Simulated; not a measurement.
Ts, 117 electrons, occupied as [Rn] 5f13.5 6d9.5 7s2 7p6 (fractional occupations, a model configuration).

Calculated with a radial shooting solver on a logarithmic mesh with Libxc functionals: scalar-relativistic Kohn-Sham, SCAN, spin-polarised, spherical densities, finite nucleus; open shells are filled with parallel spins first (spin-orbit coupling, left out, can overturn this in heavy ions); meta-GGA in the generalised Kohn-Sham scheme; Fermi nuclear charge, rms radius 6.13 fm (estimated from 0.836 A^(1/3) + 0.57 fm).

Energy parts (hartree):
part                        energy
total                  -52893.6567
kinetic                 73113.9455
electron-nucleus      -143693.2081
Hartree                 18428.7618
exchange-correlation     -743.1560

Orbitals (lengths in bohr, moments of r in powers of bohr; r(max) is where P^2 peaks):
1s down: occ. 1; eigenvalue (hartree) -7992.600; r(max) 0.004615
1s up: occ. 1; eigenvalue (hartree) -7992.600; r(max) 0.004615
2s up: occ. 1; eigenvalue (hartree) -1667.643; r(max) 0.03125
2s down: occ. 1; eigenvalue (hartree) -1667.641; r(max) 0.03125
2p up: occ. 3; eigenvalue (hartree) -1208.768; r(max) 0.02995
2p down: occ. 3; eigenvalue (hartree) -1208.767; r(max) 0.02995
3s up: occ. 1; eigenvalue (hartree) -453.3075; r(max) 0.09144
3s down: occ. 1; eigenvalue (hartree) -453.3031; r(max) 0.09144
3p up: occ. 3; eigenvalue (hartree) -331.4815; r(max) 0.1017
3p down: occ. 3; eigenvalue (hartree) -331.4757; r(max) 0.1017
3d up: occ. 5; eigenvalue (hartree) -264.3177; r(max) 0.08485
3d down: occ. 5; eigenvalue (hartree) -264.3114; r(max) 0.08485
4s up: occ. 1; eigenvalue (hartree) -133.5222; r(max) 0.2034
4s down: occ. 1; eigenvalue (hartree) -133.5163; r(max) 0.2034
4p up: occ. 3; eigenvalue (hartree) -94.16548; r(max) 0.2315
4p down: occ. 3; eigenvalue (hartree) -94.16099; r(max) 0.2315
4d up: occ. 5; eigenvalue (hartree) -68.56511; r(max) 0.2348
4d down: occ. 5; eigenvalue (hartree) -68.55955; r(max) 0.2348
4f up: occ. 7; eigenvalue (hartree) -45.76449; r(max) 0.1974
4f down: occ. 7; eigenvalue (hartree) -45.75649; r(max) 0.1974
5s up: occ. 1; eigenvalue (hartree) -36.84943; r(max) 0.4033
5s down: occ. 1; eigenvalue (hartree) -36.82214; r(max) 0.4032
5p up: occ. 3; eigenvalue (hartree) -23.64274; r(max) 0.4683
5p down: occ. 3; eigenvalue (hartree) -23.61046; r(max) 0.4682
5d up: occ. 5; eigenvalue (hartree) -14.10552; r(max) 0.5125
5d down: occ. 5; eigenvalue (hartree) -14.07603; r(max) 0.5125
6s up: occ. 1; eigenvalue (hartree) -7.81350; r(max) 0.7834
6s down: occ. 1; eigenvalue (hartree) -7.79365; r(max) 0.7831
5f up: occ. 7; eigenvalue (hartree) -5.50690; r(max) 0.5531
5f down: occ. 6.5; eigenvalue (hartree) -5.48225; r(max) 0.5532
6p up: occ. 3; eigenvalue (hartree) -4.02237; r(max) 0.9502
6p down: occ. 3; eigenvalue (hartree) -3.99616; r(max) 0.9495
6d up: occ. 5; eigenvalue (hartree) -1.31778; r(max) 1.161
6d down: occ. 4.5; eigenvalue (hartree) -1.29900; r(max) 1.165
7s down: occ. 1; eigenvalue (hartree) -0.99152; r(max) 1.651
7s up: occ. 1; eigenvalue (hartree) -0.99012; r(max) 1.653
7p up: occ. 3; eigenvalue (hartree) -0.27211; r(max) 2.301
7p down: occ. 3; eigenvalue (hartree) -0.27128; r(max) 2.292

The highest occupied level is 7p down at -7.382 eV. The spin density at the nucleus is -68.37 e/bohr^3 (1s -0.67, 2s -6.37, 3s -12.35, 4s 24.82, 5s -86.06, 6s -41.41, 7s 53.67). The density falls to 0.001 e/bohr^3 at r = 4.79 bohr. Spin moment in Bohr magnetons: 1. The electron density at the nucleus is 6.515e+07 e/bohr^3 (large components only). Summed over all electrons, <r^2> = 98.39 bohr^2, which gives a Langevin (diamagnetic) susceptibility term of -77.9 x 10^-6 cm^3/mol.

Cost: the calculation behind this took 0.45 s of wall time on one thread (processor not recorded).
